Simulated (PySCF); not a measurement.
**Calculated NMR data**

[PySCF 2.14.0 with density-fitted response routines: geometry: GFN2-xTB; NMR shieldings at PBE0/pcSseg-1/GIAO; one conformer; relativity neglected; isolated molecule; fast rotation and ring inversion assumed for equivalent nuclei]

Shifts are taken against calculated references (same method and geometry level): $^{1}$H (σref 31.72) and $^{13}$C (σref 186.93) vs TMS. Splittings of carbon signals by F and P are missing where no couplings were computed. Where no couplings were computed, multiplicities follow the n + 1 count of equivalent neighbours, and m marks all less simple cases (inequivalent or close neighbours, rings, F or P nearby). Shifts are as computed. Against solution values, carbons near 30 ppm lie about +3 ppm off and those near 130 ppm about +5 ppm; carbons on Cl a further +6 ppm. Of 1309 compounds with measured shifts, 239 miss one by over three times the rms of a fit or turn the order of signals round; such compounds aren't used in these exercises. Carbons bonded to Cl come out too deshielded. OH and NH positions are gas-phase values without hydrogen bonding to other molecules.

Compound 1 (C7H10ClFO). $^{1}$H NMR (600 MHz, computed): δ 6.62 (m, 1H), 6.23 (m, 1H), 5.96 (m, 1H), 5.92 (m, 1H), 5.79 (m, 1H), 5.57 (m, 1H), 4.27 (d, 1H), 3.51 (s, 3H). $^{13}$C{$^{1}$H} NMR (computed): δ 157.5, 146.7, 125.8, 121.6, 104.8, 87.4, 58.4. Structure: SMILES C([C@@H](C=C)OC)(=C)[C@H](F)Cl.

Compound 2 (C7H4FN). $^{1}$H NMR (600 MHz, computed): δ 6.48 (m, 1H), 5.91 (m, 1H), 5.78 (m, 1H), 5.58 (m, 1H). $^{13}$C{$^{1}$H} NMR (computed): δ 167.8, 160.3, 142.7, 120.6, 120.1, 118.2, 110.9. Structure: SMILES N#C/C=C1/C=CC=C1F.

Compound 3 (C6H7ClSi). $^{1}$H NMR (600 MHz, computed): δ 5.97 (d, 1H), 4.55 (m, 1H), 4.06 (m, 1H), 3.16 (m, 1H), 2.70 (m, 1H), 2.43 (m, 1H), 1.92 (m, 1H). $^{13}$C{$^{1}$H} NMR (computed): δ 141.8 (C), 140.6 (CH), 104.8 (CH), 85.9 (C), 43.3 (CH2), 28.0 (CH). Structure: SMILES C#C[SiH2][C@@H]1C=C(Cl)C1.

Compound 4 (C5H6FNSi). $^{1}$H NMR (600 MHz, computed): δ 2.06 (s, 3H), 1.75 (s, 1H), 0.81 (br s, 2H). $^{13}$C{$^{1}$H} NMR (computed): δ 108.9 (C), 98.2 (CH), 88.8 (C), 86.2 (C), 5.6 (CH3). Structure: `[Si@](C#C)(N)(F)C#CC`.

Timing: 4 timed runs behind this (PBE0/pcSseg-1 NMR shielding; inputs of 13 to 20 atoms) took 43 s to 1.9 min of wall time each, on one thread of Arm Neoverse N1 or Intel Xeon at 2.5 GHz. The hosts were shared, so the times are rough.
